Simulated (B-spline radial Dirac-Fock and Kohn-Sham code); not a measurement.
**X-ray scattering factor of Rn¹²⁺**

System: the Rn¹²⁺ ion, configuration [Xe] 4f14 5d6.

These are calculated numbers from a radial B-spline solver; the model is configuration-average Dirac-Fock orbitals. f₀ is the Fourier transform of the spherical electron density, S the Waller-Hartree incoherent function, and s = sin θ/λ. The electron scattering factor follows from the Mott-Bethe formula f_e = 0.023934 Å⁻¹·(Z − f₀)/s².

| s (Å⁻¹) | f₀ | S | f_e (Å) |
| --- | --- | --- | --- |
| 0 | 74.000 | 0.000 | – |
| 0.07 | 73.332 | 0.580 | 61.877 |
| 0.09 | 72.903 | 0.946 | 38.699 |
| 0.11 | 72.375 | 1.390 | 26.951 |
| 0.13 | 71.753 | 1.903 | 20.177 |
| 0.16 | 70.656 | 2.784 | 14.345 |
| 0.2 | 68.926 | 4.117 | 10.217 |
| 0.25 | 66.416 | 5.942 | 7.500 |
| 0.31 | 63.059 | 8.223 | 5.714 |
| 0.38 | 58.924 | 10.866 | 4.488 |
| 0.47 | 53.669 | 14.141 | 3.503 |
| 0.58 | 47.815 | 17.948 | 2.717 |
| 0.71 | 41.988 | 22.141 | 2.090 |
| 0.88 | 35.919 | 26.927 | 1.548 |
| 1.09 | 30.006 | 31.705 | 1.128 |
| 1.34 | 24.456 | 36.363 | 0.820 |
| 1.66 | 19.406 | 41.486 | 0.578 |
| 2.05 | 15.788 | 46.848 | 0.400 |
| 2.54 | 13.204 | 52.247 | 0.270 |
| 3.14 | 10.700 | 56.886 | 0.183 |
| 3.87 | 8.058 | 60.623 | 0.125 |
| 4.79 | 5.950 | 63.836 | 0.084 |
| 5.92 | 4.759 | 66.534 | 0.055 |

f₀ starts at the number of electrons, 74, and has fallen to half at s ≈ 0.85 Å⁻¹. The sum of ⟨r²⟩ over the electrons is 18.69 bohr². For an ion f_e diverges as s goes to zero, because of the net charge.
